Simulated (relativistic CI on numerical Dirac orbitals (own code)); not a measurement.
# Energy levels of Fl XXVII

These numbers are calculated, not measured: Dirac-Coulomb-Breit CI, orbitals from a KLI potential per configuration, QED by a radiative potential, unscaled Slater integrals (own radial code, finite nucleus).

Configurations in the expansion (outside the closed core [Kr] 4d10 4f14 5p6 5d10): 5s2 5f8 6s2, 5s2 5f10, 5s2 5f9 6s, 5s2 5f8 6s 6p, 5s2 5f6 6s2 6p2, 5s2 5f7 6s2 7s, 5s 5f9 6s2, 5f10 6s2. The list is cut by size and lacks configurations that can hold low levels.

The lowest level is 5s2 5f8 6s2 5G_6, with 33 % of that term; Hund's rules for 5s2 5f8 6s2 give 7F with J = 6, of which the calculation keeps J, while another term leads.

```
No.  Configuration  Term   J   E (eV)   %  Lifetime (s)  jj configuration (%)
  1    5s2 5f8 6s2    5G   6   0.0000  33                        5f7/2^2 (82)
  2    5s2 5f8 6s2    5D   4   0.8487  25      4.94e+04          5f7/2^2 (88)
  3    5s2 5f8 6s2    3P   2   3.1925  25      1.14e+02          5f7/2^2 (80)
  4    5s2 5f8 6s2    7F   5   5.8011  47      2.60e-04  5f5/2^5 5f7/2^3 (83)
  5    5s2 5f8 6s2    3P   0   5.9725  36      2.49e+01          5f7/2^2 (56)
  6    5s2 5f8 6s2    7F   6   6.6143  33      1.81e-04  5f5/2^5 5f7/2^3 (75)
  7    5s2 5f8 6s2    7F   3   6.6359  34      2.14e-04  5f5/2^5 5f7/2^3 (85)
  8    5s2 5f8 6s2    5D   1   7.9597  37      2.89e-04  5f5/2^5 5f7/2^3 (79)
  9    5s2 5f8 6s2    5D   4   8.3449  23      1.89e-04  5f5/2^5 5f7/2^3 (82)
 10    5s2 5f8 6s2    3M  10   9.1231  39                5f5/2^5 5f7/2^3 (95)
 11    5s2 5f8 6s2    3I   7   9.1791  26      4.40e-04  5f5/2^5 5f7/2^3 (97)
 12    5s2 5f8 6s2    3G   5  10.1142  17      2.52e-04  5f5/2^5 5f7/2^3 (91)
 13    5s2 5f8 6s2    3K   8  10.1614  32      1.49e-01  5f5/2^5 5f7/2^3 (93)
 14    5s2 5f8 6s2    3L   9  10.6756  26      4.69e-02  5f5/2^5 5f7/2^3 (91)
 15    5s2 5f8 6s2    3G   3  10.7182  19      3.32e-04  5f5/2^5 5f7/2^3 (88)
 16    5s2 5f8 6s2    3H   5  10.9729  23      2.04e-04  5f5/2^5 5f7/2^3 (96)
 17    5s2 5f8 6s2    3H   6  11.0259  27      3.43e-03  5f5/2^5 5f7/2^3 (92)
 18    5s2 5f8 6s2    3F   2  11.4166  38      3.93e-04  5f5/2^5 5f7/2^3 (79)
 19    5s2 5f8 6s2    3I   7  11.8542  29      3.58e-03  5f5/2^5 5f7/2^3 (94)
 20    5s2 5f8 6s2    5P   2  12.3440  19      2.85e-04  5f5/2^5 5f7/2^3 (56)
 21    5s2 5f8 6s2    7F   4  12.3723  28      1.76e-04  5f5/2^4 5f7/2^4 (47)
 22    5s2 5f8 6s2    5D   3  12.8080  30      5.02e-04  5f5/2^5 5f7/2^3 (86)
 23    5s2 5f8 6s2    5H   6  13.2017  22      4.92e-04  5f5/2^5 5f7/2^3 (77)
 24    5s2 5f8 6s2    3D   2  13.3012  17      2.05e-04  5f5/2^5 5f7/2^3 (69)
 25    5s2 5f8 6s2    3H   4  13.4437  17      2.59e-04  5f5/2^5 5f7/2^3 (56)
 26    5s2 5f8 6s2    3H   4  13.4627  19      3.83e-04  5f5/2^5 5f7/2^3 (66)
 27    5s2 5f8 6s2    3K   8  13.7550  34      7.88e-03  5f5/2^5 5f7/2^3 (86)
 28    5s2 5f8 6s2    3H   5  14.0543  25      2.63e-04  5f5/2^5 5f7/2^3 (62)
 29    5s2 5f8 6s2    7F   0  14.4127  41      9.38e-05  5f5/2^4 5f7/2^4 (60)
 30    5s2 5f8 6s2    5F   1  14.6667  31      1.96e-04  5f5/2^5 5f7/2^3 (76)
```

Energies count from the lowest computed level; lifetimes are radiative, by E1, M1, E2, M2 decay to levels of this space only; some are left blank where a channel outside the calculation adds to the decay or the decay crosses a small, uncertain gap. Filled j subshells are mostly left out of the jj labels.

The mean weight of the leading LS term, summed over parents, in these 30 levels is 28 %, and that of the leading jj configuration (from the same eigenvectors) 79 %, so jj coupling describes them better and the LS labels are nominal.

At this charge energies of transitions that change n are usually good to better than 1 %, and those within a shell (Δn = 0) to a few per cent. Terms inside the open d or f shell come out 10 to 20 % too wide with unscaled integrals.

LS names give the leading component of a level, which can be under half, so a name can repeat, a term be missing and a line seem to break the LS rules.

Cost: the run behind this took 33 s of wall time on one thread (processor not recorded).
